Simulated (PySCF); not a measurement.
**Static response to an electric field**

C6H2ClFO2.
Structure used (GFN2-xTB), in Å, numbered top down from 1:
```
atom  x, y, z in Å
O1    -1.0759    2.4764    0.0598
C2    -0.5906    1.3689    0.0320
C3     0.8496    1.1198   -0.0777
C4     1.3701   -0.1172   -0.1074
Cl5    3.0477   -0.3937   -0.2323
C6     0.5291   -1.3536   -0.0343
O7     1.0070   -2.4620   -0.0661
C8    -0.9134   -1.1092    0.0780
C9    -1.4180    0.1282    0.1079
F10   -2.7302    0.3237    0.2108
H11    1.4782    1.9968   -0.1328
H12   -1.5525   -1.9788    0.1362
```

Level: PBE0/def2-SVPD (PySCF), static field, nuclei fixed, core orbitals frozen in the response. The polarisability tensor in these axes (au):

```
x   109.46 -23.51  -4.38
y   -23.51 114.69   1.33
z    -4.38   1.33  50.73
```

Question: What are the eigenvalues, a third of the trace, and Δα (Δα² = ½Σ(αi − αj)² over the three pairs)?

Answer: Principal values 50.40, 88.57 and 135.91 au; mean 91.63 au = 13.58 Å³ = 15.11 × 10⁻⁴⁰ C²·m²/J; Δα = 74.19 au (81 % of the mean).

Question: What is the dipole moment, and where does it point?

Answer: (0.42, -0.12, -0.02) D, 0.44 D in size, pointing from the negative to the positive side. Measured along this direction, the outermost atoms are F10 at the negative end and Cl5 at the positive end.

Question: Find the Langevin capture rate constant for NH4+ (18.034 u) meeting this molecule (159.973 u), k = 2.342 × 10⁻⁹ cm³/s × √(α in Å³ / reduced mass in u).

Answer: The reduced mass is 16.21 u, so k = 2.14 × 10⁻⁹ cm³/s. The formula leaves out the permanent dipole, which adds to the capture rate.

Question: Rayleigh depolarisation ratio (linearly polarised light, static tensor)?

Answer: ρ = 3Δα²/(45ᾱ² + 4Δα²) = 16514.6/(377814 + 22019.5) = 0.0413.

Question: Along which axes do the principal values lie, and how far do the nuclei extend along each?

Answer: Largest value along (-0.67, 0.74, 0.05), where the nuclei span 5.07 Å; middle along (0.74, 0.67, -0.06), 4.92 Å; least along (0.08, 0.01, 1.00), 0.01 Å. 

Question: Refractivity n − 1 of an ideal gas of it at 350 K and 1 atm, from the electronic α?

Answer: N = p/kT = 2.0968 × 10¹⁹ cm⁻³, so n − 1 = 2π × N × 13.58 × 10⁻²⁴ cm³ = 1789 × 10⁻⁶ at long wavelengths, for an ideal gas.

Question: What are the principal values of the traceless quadrupole moment, Θ = ½Σq(3rr − r²1), about the centre of nuclear charge?

Answer: -19.18, 7.71, 11.47 D·Å. The values depend on the origin, since the dipole doesn't vanish. The electronic extent ⟨r²⟩ about the same centre is 1658 bohr², a root-mean-square distance of 2.41 Å for the 80 electrons.

Isolated species at its GFN2-xTB geometry, gas phase.

These values come from a run that also computed excited states. On one thread of an Intel Xeon 6975P-C, shared host, this took 28 s of wall time and 0.93 GiB of memory at its peak.
